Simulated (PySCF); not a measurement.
In(Cl)3(NH3) (Cl3H3InN), SMILES N.[Cl][In]([Cl])[Cl] (of its parts, which are bonded in the computed structure), neutral, multiplicity 1.

Geometry: B3LYP-D3(BJ)/def2-SVP. The structure was generated by enumeration; whether it is a known compound was not checked. The def2 effective core potentials stand for the cores of In; spin–orbit coupling is left out.

Level of theory: PySCF with PBE/def2-TZVP.

Isolated molecule, no solvent.

```
Property                                                                                                           Value
---------------------------------------------------------------------------------------------  -------------------------
total energy                                                                                         -1626.92182 hartree
point group                                                                                                          C3v
highest occupied level                                                                                          -7.28 eV
lowest empty level                                                                                              -2.88 eV
orbital gap                                                                                                      4.39 eV
dipole moment                                                                                                     5.84 D
quadrupole, principal values (traceless, Buckingham form, about the centre of nuclear charge)  -11.29, -11.29, 22.58 D·Å
mean static polarisability                                                                         85.8 bohr³ (12.72 Å³)
polarisability, principal values                                                                  72.6, 92.4, 92.4 bohr³
```
